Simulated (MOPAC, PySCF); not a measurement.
C$_{4}$H$_{5}$F, SMILES `C(F)C=C=C`, neutral singlet in the gas phase. 

Cartesian coordinates (Å):
SMILES: C=C=CCF
```xyz
10

C      2.0846     0.1455     0.2769
C      0.8434     0.2541    -0.0884
C     -0.4060     0.3625    -0.4370
C     -1.5154    -0.3062     0.3026
F     -2.2038    -1.1657    -0.5400
H      2.7183    -0.6397    -0.1224
H      2.5248     0.8375     0.9873
H     -0.6762     0.9692    -1.2979
H     -1.1300    -0.8859     1.1437
H     -2.2397     0.4287     0.6683
```
Charge 0, multiplicity 1.

All levels are single points at this geometry (PBE0-D3(BJ)/def2-TZVP); Pople sets use spherical d functions. Orbital energies aren't observables, and empty levels follow the basis.

ωB97X-D3(BJ)/def2-TZVP in PySCF gives dipole (D) = 1.94.

Estimate the dipole (D) from each of these levels: PBE-D3(BJ)/def2-TZVP in PySCF; B3LYP/3-21G in PySCF; B3LYP/6-311+G** in PySCF; BP86/6-31G* in PySCF; PBE/6-31G* in PySCF; SVWN5/6-31G* in PySCF; AM1 in MOPAC; PM7 in MOPAC.


```json
[
 {"level": "PBE-D3(BJ)/def2-TZVP in PySCF", "dipole (D)": "1.79"},
 {"level": "B3LYP/3-21G in PySCF", "dipole (D)": "1.85"},
 {"level": "B3LYP/6-311+G** in PySCF", "dipole (D)": "2.14"},
 {"level": "BP86/6-31G* in PySCF", "dipole (D)": "1.65"},
 {"level": "PBE/6-31G* in PySCF", "dipole (D)": "1.63"},
 {"level": "SVWN5/6-31G* in PySCF", "dipole (D)": "1.70"},
 {"level": "AM1 in MOPAC", "dipole (D)": "1.84"},
 {"level": "PM7 in MOPAC", "dipole (D)": "2.02"}
]
```
